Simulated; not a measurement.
Program: an electronic-structure code. Geometries: PBE0-D4/def2-TZVP. ΔE: electronic, gas phase. CBS: MP2 limit from def2 TZ/QZ plus the TZ coupled-cluster correction, frozen cores. This one scheme is used for every species. Functionals use def2-TZVPP. B3LYP here is the variant with VWN-RPA as its local correlation; programs differ in this. Each species was taken in one conformer, which may not be the lowest.

`C=NC(C)O` + `C[NH][AlH2]` → `C[N](C)[AlH2]` + `C=NCO`  (substitution at a C–C bond)

| level | ΔE (kJ/mol) | difference from CCSD(T)/CBS |
| --- | --- | --- |
| PBE-D4 | 43.6 | -6.1 |
| r2SCAN-D4 | 48.4 | -1.3 |
| PBE0-D4 | 45.6 | -4.1 |
| B3LYP-D4 | 44.2 | -5.5 |
| ωB97X-V | 47.0 | -2.7 |
| ωB97M-V | 48.7 | -1.0 |
| B2PLYP | 46.8 | -2.9 |
| PBE | 44.3 | -5.4 |
| r2SCAN | 48.5 | -1.2 |
| PBE0 | 46.2 | -3.5 |
| B3LYP | 45.3 | -4.4 |
| HF/def2-TZVPP | 48.1 | -1.6 |
| MP2/def2-TZVPP | 49.1 | -0.6 |
| SCS-MP2/def2-TZVPP | 47.3 | -2.4 |
| CCSD/def2-TZVPP | 47.7 | -2.0 |
| CCSD(T)/def2-TZVPP | 47.4 | -2.3 |
| HF/def2-QZVPP | 48.0 | -1.7 |
| MP2/def2-QZVPP | 50.4 | 0.7 |
| SCS-MP2/def2-QZVPP | 48.7 | -1.0 |
| HF/CBS(def2) | 48.0 | -1.7 |
| MP2/CBS(def2) | 51.4 | 1.7 |
| CCSD/CBS(def2) | 50.0 | 0.3 |
| CCSD(T)/CBS | 49.7 | 0 |

Largest T1 diagnostic among the species: 0.012.

CCSD(T)/CBS has its own doubt, a few kJ/mol and more with outer-core shells, so smaller differences from it don't rank the levels.

Wall-clock times of runs on species here (9 to 12 atoms): PBE-D4/def2-TZVPP single point (4 runs), 1.9 to 5.5 s each on 2 to 4 threads; PBE0-D4/def2-TZVP vibrational analysis (3 runs), 86 s to 5.2 min each on 2 threads. They ran on Arm Neoverse V1 or Arm Neoverse V2 (where recorded). Some hosts were shared, and the program was a development build.
